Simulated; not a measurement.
`[F][Zn][GaH2]` + HCl → `[Cl][GaH2]` + `[F][ZnH]` at 700 K and 1 bar (cleavage of the Ga–Zn bond).

Gas-phase electronic energies from the program, PBE0-D4/def2-TZVP geometries. CCSD(T)/CBS adds triple-zeta CCSD(T) − MP2 to the extrapolated MP2 energy (def2 sets, frozen cores). This one scheme is used for every species. For Ga outer-core shells are correlated without core-valence functions, which leaves a few kJ/mol of doubt a bond. Scalar relativity is left out up to krypton.

| species | CCSD(T)/CBS energy (Eh) | H − E (kJ/mol) | S (J/(mol·K)) |
| --- | --- | --- | --- |
| `[F][Zn][GaH2]` | -3803.33937 | 91.2 | 387.1 |
| HCl | -460.38127 | 38.4 | 211.8 |
| `[Cl][GaH2]` | -2384.95520 | 74.2 | 315.7 |
| `[F][ZnH]` | -1878.79355 | 52.0 | 275.4 |

H − E and S are ideal-gas, rigid-rotor, harmonic terms from PBE0-D4/def2-TZVP. 1 Eh = 2625.50 kJ/mol, R = 8.31446 J/(mol·K).

Task: By hand: ΔE, ΔH, ΔS and ΔG.

Result: ΔE = (-2384.95520) + (-1878.79355) − (-3803.33937) − (-460.38127) = -0.02811 Eh = -73.8 kJ/mol. Δ(H − E) = 74.2 + 52.0 − 91.2 − 38.4 = -3.4, so ΔH = -77.2 kJ/mol. ΔS = 315.7 + 275.4 − 387.1 − 211.8 = -7.8 J/(mol·K). ΔG = -77.2 − 700 × (-7.8)/1000 = -71.7 kJ/mol.

Task: By hand: the equilibrium constant, and the temperature at which ΔG would vanish if ΔH and ΔS stayed fixed.

Result: log₁₀ K = −ΔG/(RT ln 10) = 5.4. ΔG = 0 at ΔH/ΔS = 9897 K, far beyond where these terms or the molecules hold.

The number of gas molecules stays the same, so ΔS is small and ΔH decides. A doubt of 5 kJ/mol in ΔE shifts log₁₀ K by 0.4 here. These are equilibria of isolated gas molecules and say nothing of rates. Largest T1 diagnostic: 0.018 (customary marks: 0.02 for closed shells, 0.045 for open ones).

Wall-clock times of runs on species here (2 to 5 atoms): PBE0-D4/def2-TZVP relaxation (4 runs), 0.65 to 15 s each; PBE0-D4/def2-TZVP vibrational analysis (4 runs), 1.5 to 67 s each. They ran on 2 to 4 threads of AMD EPYC 7R13 or Arm Neoverse V2 (where recorded). Some hosts were shared, so the times are rough. The program was a development build.
